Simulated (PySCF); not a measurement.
Two-component Hartree-Fock for Rf⁷⁴⁺ (rutherfordium, charge +74)

Start: [Ar] 3d10 4s2. Calculated with PySCF 2.14 in an even-tempered Gaussian basis (15 s from 16 bohr⁻², ratio 2.8; 14 p from 21 bohr⁻², ratio 2.8; 8 d from 37 bohr⁻², ratio 2.8; 4 f from 81 bohr⁻², ratio 3): generalised Hartree-Fock with the X2C-1e Hamiltonian and a Gaussian nucleus; one run each with spin-orbit coupling (SO) switched off, then screened by Boettger's factors.

```json
{"spinor shell": "1s1/2", "electrons": "2", "ε, spin-free (eV)": "-163215.8", "ε, screened SO (eV)": "-163047.2", "weight of nominal j (screened SO)": "1.000", "rms radius, screened SO (bohr)": "0.0125"}
{"spinor shell": "2s1/2", "electrons": "2", "ε, spin-free (eV)": "-36389.6", "ε, screened SO (eV)": "-36338.6", "weight of nominal j (screened SO)": "1.000", "rms radius, screened SO (bohr)": "0.0507"}
{"spinor shell": "2p1/2", "electrons": "2", "ε, spin-free (eV)": "-29886.4", "ε, screened SO (eV)": "-35367.8", "weight of nominal j (screened SO)": "1.000", "rms radius, screened SO (bohr)": "0.0419"}
{"spinor shell": "2p3/2", "electrons": "4", "ε, spin-free (eV)": "-29886.4", "ε, screened SO (eV)": "-28155.3", "weight of nominal j (screened SO)": "1.000", "rms radius, screened SO (bohr)": "0.0531"}
{"spinor shell": "3s1/2", "electrons": "2", "ε, spin-free (eV)": "-13146.0", "ε, screened SO (eV)": "-13132.0", "weight of nominal j (screened SO)": "1.000", "rms radius, screened SO (bohr)": "0.129"}
{"spinor shell": "3p1/2", "electrons": "2", "ε, spin-free (eV)": "-11343.0", "ε, screened SO (eV)": "-12704.0", "weight of nominal j (screened SO)": "1.000", "rms radius, screened SO (bohr)": "0.121"}
{"spinor shell": "3p3/2", "electrons": "4", "ε, spin-free (eV)": "-11343.0", "ε, screened SO (eV)": "-10897.5", "weight of nominal j (screened SO)": "1.000", "rms radius, screened SO (bohr)": "0.141"}
{"spinor shell": "3d3/2", "electrons": "4", "ε, spin-free (eV)": "-10081.0", "ε, screened SO (eV)": "-10285.7", "weight of nominal j (screened SO)": "1.000", "rms radius, screened SO (bohr)": "0.121"}
{"spinor shell": "3d5/2", "electrons": "6", "ε, spin-free (eV)": "-10081.0", "ε, screened SO (eV)": "-9942.9", "weight of nominal j (screened SO)": "1.000", "rms radius, screened SO (bohr)": "0.126"}
{"spinor shell": "4s1/2", "electrons": "2", "ε, spin-free (eV)": "-6433.2", "ε, screened SO (eV)": "-6430.0", "weight of nominal j (screened SO)": "1.000", "rms radius, screened SO (bohr)": "0.266"}
```

```json
{"quantity": "E (hartree)", "spin-free": "-33132.65013", "screened SO": "-33328.59547"}
{"quantity": "M_J", "spin-free": "0", "screened SO": "0"}
{"quantity": "⟨J²⟩", "spin-free": "0.000", "screened SO": "0.000"}
{"quantity": "⟨L²⟩", "spin-free": "0.000", "screened SO": "0.315"}
{"quantity": "⟨S²⟩", "spin-free": "0.000", "screened SO": "0.315"}
```

Breit and QED terms are absent; they matter most for the inner s and p1/2 levels.

Densities and radii are taken from the X2C orbitals without a picture-change correction, which distorts them close to the nucleus.

Without spin-orbit coupling the j labels of p, d and f shells carry no meaning; the spin-free column gives the mean over the occupied spinors of each nl shell.
